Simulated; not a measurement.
Species: Rn11+. Configuration: [Kr] 4d10 4f14 5s2 5p5 5d8 (not the ground configuration).

Method: scalar-relativistic Kohn-Sham, r2SCAN, spin-polarised, spherical densities, finite nucleus; open shells are filled with parallel spins first (spin-orbit coupling, left out, can overturn this in heavy ions); meta-GGA in the generalised Kohn-Sham scheme; Fermi nuclear charge, rms radius 5.6915 fm; computed with a radial shooting solver on a logarithmic mesh with Libxc functionals.

Energy parts (Ry):
| part | energy |
|---|---|
| total | -47024.7068 |
| kinetic | 53896.8844 |
| electron-nucleus | -116951.8876 |
| Hartree | 16857.2979 |
| exchange-correlation | -827.0015 |

Orbitals (lengths in bohr, moments of r in powers of bohr; r(90%) holds 90 % of the orbital's charge):
[
 {"orbital": "1s up", "occ.": "1", "eigenvalue (Ry)": "-7265.788", "r(90%)": "0.0277", "<r^2>": "0.0003153"},
 {"orbital": "1s down", "occ.": "1", "eigenvalue (Ry)": "-7265.764", "r(90%)": "0.0277", "<r^2>": "0.0003153"},
 {"orbital": "2s up", "occ.": "1", "eigenvalue (Ry)": "-1336.652", "r(90%)": "0.0985", "<r^2>": "0.004751"},
 {"orbital": "2s down", "occ.": "1", "eigenvalue (Ry)": "-1336.608", "r(90%)": "0.0985", "<r^2>": "0.004751"},
 {"orbital": "2p up", "occ.": "3", "eigenvalue (Ry)": "-1135.656", "r(90%)": "0.0948", "<r^2>": "0.004119"},
 {"orbital": "2p down", "occ.": "3", "eigenvalue (Ry)": "-1135.610", "r(90%)": "0.0948", "<r^2>": "0.004119"},
 {"orbital": "3s up", "occ.": "1", "eigenvalue (Ry)": "-338.9039", "r(90%)": "0.239", "<r^2>": "0.03043"},
 {"orbital": "3s down", "occ.": "1", "eigenvalue (Ry)": "-338.8885", "r(90%)": "0.239", "<r^2>": "0.03042"},
 {"orbital": "3p up", "occ.": "3", "eigenvalue (Ry)": "-281.8390", "r(90%)": "0.248", "<r^2>": "0.03193"},
 {"orbital": "3p down", "occ.": "3", "eigenvalue (Ry)": "-281.8176", "r(90%)": "0.248", "<r^2>": "0.03192"},
 {"orbital": "3d up", "occ.": "5", "eigenvalue (Ry)": "-226.9741", "r(90%)": "0.233", "<r^2>": "0.02652"},
 {"orbital": "3d down", "occ.": "5", "eigenvalue (Ry)": "-226.9366", "r(90%)": "0.233", "<r^2>": "0.02652"},
 {"orbital": "4s up", "occ.": "1", "eigenvalue (Ry)": "-91.49548", "r(90%)": "0.509", "<r^2>": "0.1431"},
 {"orbital": "4s down", "occ.": "1", "eigenvalue (Ry)": "-91.44288", "r(90%)": "0.510", "<r^2>": "0.1432"},
 {"orbital": "4p up", "occ.": "3", "eigenvalue (Ry)": "-72.71557", "r(90%)": "0.550", "<r^2>": "0.1646"},
 {"orbital": "4p down", "occ.": "3", "eigenvalue (Ry)": "-72.66927", "r(90%)": "0.550", "<r^2>": "0.1646"},
 {"orbital": "4d up", "occ.": "5", "eigenvalue (Ry)": "-51.96087", "r(90%)": "0.590", "<r^2>": "0.1822"},
 {"orbital": "4d down", "occ.": "5", "eigenvalue (Ry)": "-51.90529", "r(90%)": "0.589", "<r^2>": "0.1820"},
 {"orbital": "4f up", "occ.": "7", "eigenvalue (Ry)": "-29.38052", "r(90%)": "0.634", "<r^2>": "0.1938"},
 {"orbital": "4f down", "occ.": "7", "eigenvalue (Ry)": "-29.31310", "r(90%)": "0.632", "<r^2>": "0.1928"},
 {"orbital": "5s up", "occ.": "1", "eigenvalue (Ry)": "-27.97797", "r(90%)": "1.07", "<r^2>": "0.6424"},
 {"orbital": "5s down", "occ.": "1", "eigenvalue (Ry)": "-27.67443", "r(90%)": "1.07", "<r^2>": "0.6403"},
 {"orbital": "5p up", "occ.": "3", "eigenvalue (Ry)": "-22.31920", "r(90%)": "1.20", "<r^2>": "0.7971"},
 {"orbital": "5p down", "occ.": "2", "eigenvalue (Ry)": "-21.99776", "r(90%)": "1.20", "<r^2>": "0.7973"},
 {"orbital": "5d up", "occ.": "5", "eigenvalue (Ry)": "-15.75404", "r(90%)": "1.41", "<r^2>": "1.078"},
 {"orbital": "5d down", "occ.": "3", "eigenvalue (Ry)": "-15.45156", "r(90%)": "1.42", "<r^2>": "1.087"}
]

The highest occupied level is 5d down at -210.23 eV. The spin density at the nucleus is -23.26 e/bohr^3 (1s -7.60, 2s -4.92, 3s 7.49, 4s 20.04, 5s -38.27). Summed over all electrons, <r^2> = 20.27 bohr^2, which gives a Langevin (diamagnetic) susceptibility term of -16.1 x 10^-6 cm^3/mol. The density falls to 0.001 e/bohr^3 at r = 2.26 bohr. Spin moment in Bohr magnetons: 3.

Cost: the calculation behind this needed 0.3 s (wall time) on one thread (processor not recorded).
